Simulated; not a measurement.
Reactions of `N[SiH](F)O[SiH](N)F`.

Calculated with an electronic-structure code (gas phase, PBE0-D4/def2-TZVP geometries, no zero-point term in ΔE). CCSD(T)/CBS is the MP2 limit (def2-TZVPP, def2-QZVPP) plus CCSD(T) − MP2 in def2-TZVPP, frozen cores. This one scheme is used for every species. Functionals use def2-TZVPP. B3LYP here is the variant with VWN-RPA as its local correlation; programs differ in this. def2 core potentials past Kr. For Sb, Sn outer-core shells are correlated without core-valence functions, which leaves a few kJ/mol of doubt a bond. Each species was taken in one conformer, which may not be the lowest.

| reaction | B3LYP-D4 (kJ/mol) | MP2/CBS(def2) (kJ/mol) | PBE0-D4 (kJ/mol) | ωB97X-V (kJ/mol) |
| --- | --- | --- | --- | --- |
| `N[Si@@H](F)O[Si@@H](N)F` + `C[SiH2]C(O)F` → `N[Si@H](F)O[Si@@H](N)O` + `C[SiH2]C(F)F` | 48 | 54 | 48 | 48 |
| `N[Si@@H](F)O[Si@@H](N)F` + `Cl[BH][SbH2]` → `N[SiH](F)BCl` + `N[SiH](F)[O][SbH2]` | 146 | 163 | 151 | 146 |
| `N[Si@@H](F)O[Si@@H](N)F` + `CBCl` → `N[SiH](F)BCl` + `CO[SiH](N)F` | 264 | 283 | 260 | 262 |
| `N[Si@@H](F)O[Si@@H](N)F` + H₂S → `N[SiH](F)S` + `N[SiH](O)F` | 69 | 62 | 56 | 64 |
| `N[Si@@H](F)O[Si@@H](N)F` + `OCF` → `N[SiH](F)OCF` + `N[SiH](O)F` | 25 | 22 | 24 | 22 |
| `N[Si@@H](F)O[Si@@H](N)F` + H₂O → `N[SiH](O)F` + `N[SiH](O)F` | 19 | 18 | 16 | 15 |
| `N[Si@@H](F)O[Si@@H](N)F` + `[SnH4]` → `N[SiH2]F` + `N[SiH](F)[O][SnH3]` | 96 | 86 | 97 | 93 |
| `N[Si@@H](F)O[Si@@H](N)F` + `N[SiH](N)F` → `N[Si@H](F)N[Si@H](N)F` + `N[SiH](O)F` | 52 | 51 | 46 | 51 |
| `N[Si@@H](F)O[Si@@H](N)F` + `N[SiH2][Si](N)(Cl)Cl` → `N[SiH](F)[Si](N)(Cl)Cl` + `N[SiH2]O[SiH](N)F` | 5 | 7 | 7 | 7 |
| `N[Si@@H](F)O[Si@@H](N)F` + `C[S][SbH2]` → `CS[SiH](N)F` + `N[SiH](F)[O][SbH2]` | 97 | 99 | 95 | 90 |

Question: Give the CCSD(T)/CBS values in the same order. (An estimate is asked.)

Answer: Computed: 51, 155, 271, 66, 23, 19, 88, 52, 8, 98 kJ/mol.

Largest T1 diagnostic: 0.015, for `Cl[BH][SbH2]`.

Wall times of runs on species here (3 to 14 atoms): PBE0-D4/def2-TZVPP single point (25 runs), 0.2 to 19 s each on 2 to 4 threads, plus one NVIDIA H100 GPU for 5 of the runs; PBE0-D4/def2-TZVP vibrational analysis (13 runs), 0.8 s to 3.2 min each on 2 to 4 threads. They ran on various AMD EPYC, Arm Neoverse and Intel Xeon processors (where recorded). Some hosts and some GPUs were shared, so the times are rough. The program was a development build.
